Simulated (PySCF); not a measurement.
**Computed structure and properties of Tm(NCS)2**

System: Tm(NCS)2 (singlet in the valence; each metal's 4f electrons, 13 of them, lie in its core potential, out of spins and levels); start: template (C2v). Method: PySCF 2.14.0, RKS PBE0, Tm lcecp-0-SVP with ECP59, N def2-SVP, C def2-SVP, S def2-SVP; non-relativistic Hamiltonian with scalar-relativistic core potentials where named; density fitting; no spin-orbit coupling.

Input of the relaxation:

```python
mol = gto.M(atom='''
Tm     0.00000     0.00000    -0.70433
N      2.23250    -0.00000     0.29477
C      3.31870    -0.00000     0.78087
S      4.78830    -0.00000     1.43857
N     -2.23250     0.00000     0.29477
C     -3.31870     0.00000     0.78087
S     -4.78830     0.00000     1.43857''',
    basis={'Tm': 'lcecp-0-SVP', 'N': 'def2-SVP', 'C': 'def2-SVP', 'S': 'def2-SVP'},
    ecp={'Tm': 'lcecp-0-SVP'},
    charge=0, spin=0)
mf = dft.RKS(mol, xc='PBE0')
mf.grids.atom_grid = (50, 194)  # f atoms: unpruned, at least (60, 302)
mf = mf.density_fit()  # fitting sets: Tm AutoAux, N def2-universal-JKFIT, C def2-universal-JKFIT, S def2-universal-JKFIT
mf.conv_tol = 1e-08; mf.max_cycle = 55
mf.kernel(dm0)  # dm0: converged density of the start geometry
# quasi-Newton relaxation in Cartesian coordinates to a largest gradient under 0.00045 Eh/bohr, steps kept in the point group
```

Run from Python with OMP_NUM_THREADS=2; the lines above give its settings. Where DIIS fails, smearing, a level shift and second-order steps follow.
It took 98 s on 2 threads of Arm Neoverse V1, with other jobs on the host, from the converged density of the start.

Course of the relaxation:

```json
{"step": "0", "energy above end (eV)": "0.3041", "largest force component within the symmetry (eV/Å)": "1.706"}
{"step": "1", "energy above end (eV)": "0.1373", "largest force component within the symmetry (eV/Å)": "0.934"}
{"step": "2", "energy above end (eV)": "0.0219", "largest force component within the symmetry (eV/Å)": "0.214"}
{"step": "3", "energy above end (eV)": "0.0190", "largest force component within the symmetry (eV/Å)": "0.069"}
{"step": "4", "energy above end (eV)": "0.0176", "largest force component within the symmetry (eV/Å)": "0.076"}
{"step": "5", "energy above end (eV)": "0.0103", "largest force component within the symmetry (eV/Å)": "0.226"}
{"step": "6", "energy above end (eV)": "0.0070", "largest force component within the symmetry (eV/Å)": "0.163"}
{"step": "7", "energy above end (eV)": "0.0047", "largest force component within the symmetry (eV/Å)": "0.028"}
{"step": "12", "energy above end (eV)": "0.0015", "largest force component within the symmetry (eV/Å)": "0.066"}
{"step": "13", "energy above end (eV)": "0.0016", "largest force component within the symmetry (eV/Å)": "0.241"}
{"step": "14", "energy above end (eV)": "0.0006", "largest force component within the symmetry (eV/Å)": "0.106"}
{"step": "15", "energy above end (eV)": "0.0002", "largest force component within the symmetry (eV/Å)": "0.038"}
{"step": "16", "energy above end (eV)": "0.0000", "largest force component within the symmetry (eV/Å)": "0.047"}
{"step": "17", "energy above end (eV)": "0.0000", "largest force component within the symmetry (eV/Å)": "0.015"}
```
(The steps between are left out.)

Relaxed geometry (C2v):

```xyz
7

Tm    0.0000    0.0000    0.1816
N     2.2802    0.0000    0.4849
C     3.4649    0.0000    0.6710
S     5.0380    0.0000    0.9154
N    -2.2802    0.0000    0.4849
C    -3.4649    0.0000    0.6710
S    -5.0380    0.0000    0.9154
```

```
     contact      Å
Tm1–N2 (NCS)  2.300
Tm1–N5 (NCS)  2.300
```

On the finer grid (75, 302):

```yaml
HOMO: not given (4f levels lie in the core)
LUMO: not given (4f levels lie in the core)
Dipole_about_the_centre_of_mass: 2.71 D
Set_of_Mulliken_populations_of_Tm1_outside_the_core_potential: s 2.18, p 6.18, d 0.52, f 0.02
D3_BJ_dispersion_energy_not_in_the_energies: -0.177 eV
```

```tsv
atom	Mulliken (e)	Löwdin (e)	spin (e)
Tm1	1.10	0.92	0.00
N2	-0.36	-0.32	0.00
C3	0.03	-0.12	0.00
S4	-0.22	-0.02	0.00
N5	-0.36	-0.32	0.00
C6	0.03	-0.12	0.00
S7	-0.22	-0.02	0.00
```

The 4f levels lie in the core potential and are missing. Their spin isn't counted.

On the grid (50, 194), as all that follows. Harmonic modes: a minimum within the noise of the softest modes; lowest 8 cm⁻¹ (negative: unstable), highest 2129 cm⁻¹, zero-point energy 0.556 eV.

Taking off one NCS (charge -1, singlet; the rest: singlet) in vacuum, both parts rigid, costs 7.08 eV; the small basis without counterpoise inflates it. Most of it is the attraction of opposite charges; other ways to part are cheaper, and one spin state was tried for the rest.

Rigid scan of NCS along the line from its metal:

(distance to N2 (Å), energy (eV)): (2.00, 0.717), (2.10, 0.276), (2.20, 0.060), (2.30, 0.000), (2.40, 0.047), (2.50, 0.166), (2.70, 0.524), (3.00, 1.164), (3.40, 1.971), (3.90, 2.733)

One start shape was tried, so this needn't be the lowest isomer.

An lcecp potential fixes the number of 4f electrons, so in runs with it no electron can move into or out of that shell.
